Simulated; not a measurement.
Values are calculated unless marked as measured or tabulated.
Species: Fr XX. Configuration: [Xe] 4f14.

Level of theory: scalar-relativistic Kohn-Sham, PBE, spin-unpolarised, spherical densities, point nucleus (a radial shooting solver on a logarithmic mesh with Libxc functionals).

Energy parts (eV):
| part | energy |
|---|---|
| total | -656715.22 |
| kinetic | 757275.92 |
| electron-nucleus | -1622166.38 |
| Hartree | 219391.75 |
| exchange-correlation | -11216.50 |

Orbitals (lengths in bohr, moments of r in powers of bohr; r(max) is where P^2 peaks):
orbital  occ.  eigenvalue (eV)  <1/r>    r(max)
1s          2        -101841.9  111.6  0.008941
2s          2        -18973.99  26.26   0.05249
2p          6        -16096.40  22.51   0.04426
3s          2        -4988.915  9.716    0.1482
3p          6        -4178.070  8.646    0.1496
3d         10        -3417.131  8.072    0.1220
4s          2        -1510.943  4.226    0.3309
4p          6        -1244.638  3.765    0.3511
4d         10        -957.1794  3.406    0.3548
4f         14        -645.1525  3.064    0.3117
5s          2        -598.5677  1.955    0.6865
5p          6        -511.2740  1.745    0.7506

The highest occupied level is 5p at -511.27 eV. Summed over all electrons, <r^2> = 11.17 bohr^2, which gives a Langevin (diamagnetic) susceptibility term of -8.85 x 10^-6 cm^3/mol. The density falls to 0.001 e/bohr^3 at r = 1.75 bohr.

Run time: the run behind this took 0.16 s of wall time on one thread (processor not recorded).
